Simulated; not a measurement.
Values are calculated unless marked as measured or tabulated.
The helium ion He+, configuration 1s0.75 2p0.25 (fractional occupations, a model configuration).

Code: a radial shooting solver on a logarithmic mesh with Libxc functionals. Model: non-relativistic Kohn-Sham, LDA (Slater exchange, Perdew-Wang correlation), spin-polarised, spherical densities, point nucleus; open shells are filled with parallel spins first.

Energy parts (eV):
total: -43.650
kinetic: 43.251
electron-nucleus: -87.352
Hartree: 11.854
exchange-correlation: -11.404

Orbitals (lengths in bohr, moments of r in powers of bohr; r(max) is where P^2 peaks; r(90%) holds 90 % of the orbital's charge):
| orbital | occ. | eigenvalue (eV) | r(90%) | <r^2> | r(max) |
|---|---|---|---|---|---|
| 1s up | 0.75 | -44.9290 | 1.34 | 0.7611 | 0.4959 |
| 2s up | 0 | -7.9065 | 5.27 | 13.87 | 2.941 |
| 2p up | 0.25 | -7.0715 | 5.00 | 11.59 | 2.455 |

The highest occupied level is 2p up at -7.072 eV. The configuration is held as typed, so some empty levels lie below it. The spin density at the nucleus is 1.938 e/bohr^3 (1s 1.938), a Fermi contact field of 102 T. Summed over all electrons, <r^2> = 3.468 bohr^2, which gives a Langevin (diamagnetic) susceptibility term of -2.75 x 10^-6 cm^3/mol. Virial ratio -V/T = 2.00923. The electron density at the nucleus is 1.938 e/bohr^3. Spin moment in Bohr magnetons: 1. The density falls to 0.001 e/bohr^3 at r = 2.56 bohr.

Run on one thread of a shared host, so times are rough (Arm Neoverse V2): 0.04 s of CPU time, 0.04 s wall, 13 iterations on 2476 mesh points.
